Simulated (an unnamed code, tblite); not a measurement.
Cost and result up the ladder for nonaflate (C4SO3F9⁻) (17 atoms). The state is a singlet with charge -1. Geometry: r2SCAN-D4/def2-SVP.

| atom | x (Å) | y (Å) | z (Å) |
| --- | --- | --- | --- |
| O1 | -1.9065 | -1.9929 | 0.6659 |
| S2 | -2.1130 | -0.6478 | 1.2434 |
| O3 | -2.6095 | 0.3858 | 0.3076 |
| O4 | -2.6790 | -0.6056 | 2.6062 |
| C5 | -0.3469 | -0.0760 | 1.5427 |
| F6 | -0.3296 | 1.2348 | 1.8934 |
| F7 | 0.1989 | -0.7785 | 2.5708 |
| C8 | 0.6481 | -0.2439 | 0.3748 |
| F9 | 0.9066 | -1.5460 | 0.1704 |
| F10 | 1.8256 | 0.3514 | 0.7527 |
| C11 | 0.2661 | 0.3875 | -0.9859 |
| F12 | -0.6256 | -0.3847 | -1.6177 |
| F13 | -0.2242 | 1.6288 | -0.8171 |
| C14 | 1.4796 | 0.5349 | -1.9451 |
| F15 | 1.0276 | 0.8060 | -3.1771 |
| F16 | 2.2823 | 1.5353 | -1.5777 |
| F17 | 2.1994 | -0.5890 | -2.0072 |

The unnamed code on 4 threads of Arm Neoverse V2 on a shared host; xTB runs through tblite on one thread. Times are rough, summed over both states, and most runs start from the orbitals of an earlier one. PBE0-D4/def2-SVP serves as the yardstick here, not as an exact answer. The other state is a doublet.

The xTB rows come from tblite.

Raw xTB energies of ions are shifted by several eV.

```csv
level,functions,wall time
GFN2-xTB,73,-
GFN1-xTB,73,-
PBE-D4/def2-SVP,242,19 s
PBE0-D4/def2-SVP (with forces),242,29 s
```

Task: Estimate what each level gives for the vertical IE (eV).

Result: 
```csv
level,vertical IE (eV),difference from PBE0-D4/def2-SVP (eV)
GFN2-xTB,11.06,5.83
GFN1-xTB,12.08,6.85
PBE-D4/def2-SVP,4.58,-0.65
PBE0-D4/def2-SVP (with forces),5.23,0.00
```
